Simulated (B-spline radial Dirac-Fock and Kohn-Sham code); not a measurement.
How the binding energies of Ac⁷⁴⁺ add up

System: the Ac⁷⁴⁺ ion, configuration [Ne] 3s2 3p3; nuclear rms radius 5.6697 fm (A = 227).

Calculated with a B-spline atomic structure program, using ΔSCF Dirac-Fock with Breit, self-energy and vacuum polarisation, finite nucleus, configuration average. Electron correlation is not included. Energies are counted from the vacuum level. Subshells whose hole state is unreliable or did not converge are left out.

All terms are in eV, carry their sign (relaxation lowers the binding energy) and add up to the binding energy; ⟨r⟩ is the mean radius of the orbital in the initial state.

```
subshell  −ε (Koopmans)  relaxation    Gaunt  retardation  self-energy  vacuum polarisation  binding energy  ⟨r⟩ (bohr)
       K       114289.0      -34.91  -464.59        42.48      -299.55                71.29        113603.8       0.014
      L1        26473.1       -6.61   -54.81         3.87       -49.19                11.17         26377.5       0.059
      L3        22448.8       -6.95   -56.66        12.93        -4.88                -0.30         22392.9       0.057
      M1        10596.3       -0.71   -14.13         1.50       -13.36                 2.99         10572.6       0.144
    M2,3         9758.2       -0.74   -17.37         3.52        -1.68                 0.07          9742.0       0.149
```

For the deepest level, K (1s), the Breit terms make up -0.372 % of the binding energy, QED -0.201 % and orbital relaxation -0.031 %.

Going to the tabulated ground configuration of the next ion removes an electron from M2,3 (3p), computed at 9742.0 eV. NIST lists 9440 ± 90 eV as the ionisation energy of this species (theoretical), -302.02 eV from the computed value. Where a p, d or f shell is open in either ion the computed value averages over both j values and all terms, while the table refers to the lowest levels; that difference holds spin-orbit splitting (largest in heavy or highly charged ions), term energies where several electrons share open shells, and correlation, and it can reach 10 % or more.
